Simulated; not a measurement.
CH3F2Ga, SMILES `F[CH](F)[GaH2]`. The species carries charge 0 and has multiplicity 1.

Z-matrix (Å, degrees):
```
C
F 1 1.368
Ga 1 2.025 2 110.8
F 1 1.375 2 107.1 3 117.1
H 1 1.096 2 106.8 3 -129.0
H 3 1.567 1 119.1 2 -136.1
H 3 1.563 1 117.3 2 45.1
```

Question: List the harmonic frequencies (cm⁻¹, unscaled) at PBE0-D4/def2-TZVP. (Best estimate.)

Answer: the program gave: 31, 159, 225, 393, 544, 598, 646, 738, 1037, 1106, 1313, 1362, 1981, 2002, 3051.

Question: Is this a minimum?

Answer: Yes, all 15 modes are real.

Question: Give the ideal-gas thermochemistry at 298.15 K and 1 bar (rigid rotor, harmonic oscillator; point group C1, symmetry number 1).

Answer: Zero-point energy 90.8 kJ/mol; H(298) − E = 108.6 kJ/mol; entropy 333.1 J/(mol·K), of which translation 168.8, rotation 109.6, vibration 54.6; G(298) − E = 9.3 kJ/mol. Modes under 100 cm⁻¹ are hindered rotations or soft bends, so the harmonic entropy is rough.

Question: And at 400, 500, 600, 800 and 1000 K?

Answer: 
| T (K) | H − E (kJ/mol) | S (J/mol/K) | G − E (kJ/mol) |
| --- | --- | --- | --- |
| 400 | 117.8 | 359.4 | -26.0 |
| 500 | 127.9 | 381.9 | -63.0 |
| 600 | 138.9 | 402.0 | -102.3 |
| 800 | 163.0 | 436.5 | -186.2 |
| 1000 | 189.1 | 465.6 | -276.5 |

Wall-clock times of runs on this molecule (7 atoms): PBE0-D4/def2-TZVP relaxation, 83 s; PBE0-D4/def2-TZVP vibrational analysis, 91 s. They ran on 2 threads of Arm Neoverse V2. The hosts were shared with other jobs. The program was a development build.
